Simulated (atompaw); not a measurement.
**astatine: one change to a PAW (atompaw) potential, before and after**

```
Element                 : astatine (At)
Generator               : atompaw 4.2.0.5
Type                    : PAW
Functional              : PBE
Relativity              : scalar-relativistic
Frozen core             : [Xe] 4f14
Valence charge          : 17
Reference configuration : 5d10 6s2 6p5
Partial waves           : 6s (bound): rc 2.30 bohr; 6s channel at 2.5 Ry: rc 2.30 bohr; 6p (bound): rc 2.30 bohr; 6p channel at -0.05 Ry: rc 2.30 bohr; 5d (bound): rc 2.00 bohr; 5d channel at 0.05 Ry: rc 2.00 bohr
Local potential         : bessel scheme, radius 1.55 bohr
Core correction         : smooth core density matched at 1.55 bohr
Augmentation charge     : besselshape compensation charge, radius 1.95 bohr; PAW radius 2.30 bohr; waves and projectors: custom rrkj vanderbiltortho
```

All-electron outer shells of the reference configuration (PBE, scalar-relativistic, ld1.x):

```json
{"shell": "5s", "level (eV)": "-186.52", "outermost node (bohr)": "0.43", "outermost maximum (bohr)": "0.74"}
{"shell": "5p", "level (eV)": "-116.83", "outermost node (bohr)": "0.46", "outermost maximum (bohr)": "0.82"}
{"shell": "5d", "level (eV)": "-39.62", "outermost node (bohr)": "0.49", "outermost maximum (bohr)": "0.97"}
{"shell": "6s", "level (eV)": "-19.37", "outermost node (bohr)": "0.93", "outermost maximum (bohr)": "1.70"}
{"shell": "6p", "level (eV)": "-6.67", "outermost node (bohr)": "1.07", "outermost maximum (bohr)": "2.19"}
```

Change: local potential bessel scheme, radius 1.94 bohr.

Cutoffs: the cutoffs (Ry, on a coarse ladder) from which the occupation-weighted sum of valence levels, in a spherical-Bessel basis at the reference potential, stays within 10 and 1 mRy of its value at 400 Ry; they do not see the model core or the augmentation charge, which bear on the density cutoff.

What does the change do?

The potential gets neither clearly harder nor softer (30 Ry and 50 Ry → 30 Ry and 50 Ry); neither file shows a bound ghost.

```tsv
quantity	base	changed
cutoff, loose	30 Ry	30 Ry
cutoff, tight	50 Ry	50 Ry
bound ghosts	none	none
s: phases at 2.31 bohr within 0.05 rad from the reference energy up to (Ry; the scan ends near 5)	n/a	4.7
p: phases at 2.31 bohr within 0.05 rad from the reference energy up to (Ry; the scan ends near 5)	4.6	to the end of the scan
d: phases at 2.31 bohr within 0.05 rad from the reference energy up to (Ry; the scan ends near 5)	to the end of the scan	to the end of the scan
lowest overlap eigenvalue by channel	s 0.48, p 0.49, d 0.08	s 0.49, p 0.52, d 0.07
```

 The cutoffs see the waves, projectors and local potential, not the compensation charge or the core.

Cost: two timed runs behind this took 13 s of wall time each, on one thread (processor not recorded).
